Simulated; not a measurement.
Values are calculated unless marked as measured or tabulated.
F I, 9 electrons, occupied as [He] 2s2 2p5.

Code: a radial shooting solver on a logarithmic mesh with Libxc functionals. Model: Dirac Kohn-Sham, BLYP, spin-unpolarised, spherical densities, finite nucleus; open shells are shared between the two j in proportion to 2j + 1; Fermi nuclear charge, rms radius 2.8976 fm.

Energy parts (eV):
total: -2716.701
kinetic: 2715.379
electron-nucleus: -6503.600
Hartree: 1352.028
exchange-correlation: -280.509

Orbitals (lengths in bohr, moments of r in powers of bohr; <r^-3> diverges for s and p1/2):
orbital     occ.  eigenvalue (eV)     <r^4>  <1/r>  <r^-3>
1s1/2          2        -664.2043  0.004610  8.632       -
2s1/2          2         -29.7738     3.095  1.462       -
2p1/2    1.66667         -11.1629     7.584  1.276       -
2p3/2    3.33333         -11.0986     7.663  1.272   7.841

The highest occupied level is 2p3/2 at -11.099 eV. For comparison, the ionisation energy in NIST's Atomic Spectra Database is 17.423 eV (measured). In exact Kohn-Sham theory the highest level is minus the ionisation energy, but local and semilocal functionals leave it too shallow, through self-interaction and a potential that decays too fast; potentials with the right tail come closer. The density falls to 0.001 e/bohr^3 at r = 3.14 bohr. Summed over all electrons, <r^2> = 10.79 bohr^2, which gives a Langevin (diamagnetic) susceptibility term of -8.54 x 10^-6 cm^3/mol.

Beside tabulated values, note that spin-unpolarised runs miss the spin-polarisation part of the exchange energy of open shells.

The calculation behind this needed 0.06 s on one thread (processor not recorded).
